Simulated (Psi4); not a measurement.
Psi4 was given this input:
```
memory 2 GB

molecule mol {
0 1
C    -0.150889   -1.635522    1.747215
Si   -0.042193   -0.719403    0.079032
C    -0.061275   -1.983524   -1.347783
Ge   -1.913431    0.704178   -0.134591
Ge    1.983494    0.490771    0.002735
H    -1.066335   -2.216521    1.821966
H    -0.140779   -0.927053    2.572104
H     0.687963   -2.313025    1.883296
H     0.000085   -1.475980   -2.307525
H    -0.974390   -2.572906   -1.343464
H     0.779703   -2.668793   -1.282049
H    -2.907301    0.626688    0.988628
H    -1.606496    2.171739   -0.213768
H    -2.761198    0.470038   -1.351738
H     2.904375    0.268911    1.168184
H     2.860946    0.199211   -1.180531
H     1.845123    1.985231   -0.038778
}

set {
  basis def2-svpd
  reference rhf
}

energy('scf')
print_variables()
```

Problem. Estimate the nuclear repulsion energy that HF/def2-SVPD in Psi4 returns for this input.

Solution. 724.1908 Eh

Problem. Give the dipole moment at the level HF/def2-SVPD.

Solution. 1.59 D

Problem. What is the computed number of basis functions (HF/def2-SVPD)?

Solution. 236

Problem. Estimate the total energy that HF/def2-SVPD returns for this input.

Solution. -4521.7253 Eh

Problem. Roughly what does it cost on one core?

Solution. very roughly 6 core-seconds.
